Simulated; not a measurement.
Species: Db4+. Configuration: [Rn] 5f14 6d1. Calculated with a radial shooting solver on a logarithmic mesh with Libxc functionals: non-relativistic Kohn-Sham, LDA (Slater exchange, Perdew-Wang correlation), spin-polarised, spherical densities, point nucleus; open shells are filled with parallel spins first (spin-orbit coupling, left out, can overturn this in heavy ions); relativity is left out, which matters for an element this heavy.

X-ray form factor f0, the Fourier transform of the density (f0(0) = 101):

sin(theta)/lambda (1/angstrom),f0 (electrons)
0.05,100.150
0.1,97.729
0.15,94.078
0.2,89.640
0.25,84.842
0.3,80.018
0.4,71.064
0.5,63.440
0.6,57.054
0.8,47.118
1,40.037
1.25,33.774
1.5,28.884
2,20.869

Timing: the calculation behind this needed 0.46 s of wall time on one thread (processor not recorded).
